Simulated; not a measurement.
Values are calculated unless marked as measured or tabulated.
Species: the neptunium ion Np+. Configuration: [Hg] 5f6 6p4 6d1 7s1 (not the ground configuration). Code: a radial shooting solver on a logarithmic mesh with Libxc functionals. Model: scalar-relativistic Kohn-Sham, BP86, spin-polarised, spherical densities, point nucleus; open shells are filled with parallel spins first (spin-orbit coupling, left out, can overturn this in heavy ions).

Normalised radial functions P(r) = r R(r), r in bohr:

```
   r/bohr * 6d up (the largest magnitude, 0.644, reaches the edge; | marks zero)
 0.001981                             *
 0.002728                             *
 0.003787                             *
 0.005257                             *
 0.007239                             *
  0.01005                             *
  0.01395                             *
  0.01921                             |*
  0.02667                             |*
  0.03702                             | *
  0.05098                             |   *
  0.07077                             |    *
  0.09825                             |    *
   0.1353                             | *
   0.1878                         *   |
   0.2607                     *       |
   0.3591                         *   |
   0.4984                             |      *
   0.6919                             |           *
   0.9529                             |    *
    1.323                 *           |
    1.836    *                        |
    2.529  *                          |
     3.51         *                   |
    4.873                  *          |
    6.711                          *  |
    9.316                            *|
    12.93                             *
```

6d up: eigenvalue -8.880 eV, 3 radial nodes at r = 0.153, 0.407, 1.05 bohr, <r> = 2.85 bohr, 90 % of the charge inside 4.33 bohr.

Timing: the calculation behind this took 0.56 s on one thread (processor not recorded).
